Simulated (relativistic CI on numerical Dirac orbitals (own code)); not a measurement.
# Slater and spin-orbit integrals, Rn LXXIX

Computed by Dirac-Coulomb-Breit CI, orbitals from a KLI potential per configuration, model QED, unscaled Slater integrals (own radial code, finite nucleus).

Slater integrals F^k, G^k are unscaled and averaged over j, outside the closed core 1s2; ζ comes from projecting the Hamiltonian with its Breit term on Σ l·s of the shell.

- 2s²2p⁴: F^2(2p,2p) = 1.6658e+06, ζ(2p) = 1.5331e+07 cm⁻¹; <r>(2p) = 0.0556, <r^2>(2p) = 0.003801 (bohr units).
- 2s2p⁵: G^1(2s,2p) = 1.8355e+06, ζ(2p) = 1.5309e+07 cm⁻¹; <r>(2s) = 0.06113, <r^2>(2s) = 0.004479, <r>(2p) = 0.05564, <r^2>(2p) = 0.003807 (bohr units).
- 2s²2p³3s: F^2(2p,2p) = 1.6736e+06, ζ(2p) = 1.5482e+07, G^1(2p,3s) = 186530 cm⁻¹; <r>(2p) = 0.05535, <r^2>(2p) = 0.003767, <r>(3s) = 0.146, <r^2>(3s) = 0.02448 (bohr units).

Averages of the first 10 configurations, taken without configuration mixing, which lowers the lowest level and can move excited configurations by several eV; other configurations of the list can lie among them:

| Configuration | Parity | States | Average energy above the lowest level (eV) |
| --- | --- | --- | --- |
| 2s²2p⁴ | even | 15 | 1911.1 |
| 2s2p⁵ | odd | 12 | 4354.1 |
| 2p⁶ | even | 1 | 6872.7 |
| 2s²2p³3s | odd | 40 | 14540.5 |
| 2p⁵3s | odd | 12 | 19423.8 |
| 2s²2p³3p | even | 120 | 15248.4 |
| 2p⁵3p | even | 36 | 20115.8 |
| 2s²2p³3d | odd | 200 | 15787.0 |
| 2p⁵3d | odd | 60 | 20654.8 |
| 2s2p⁴3s | even | 60 | 16944.1 |

Run time: the run behind this took 0.9 s of wall time on one thread (processor not recorded).
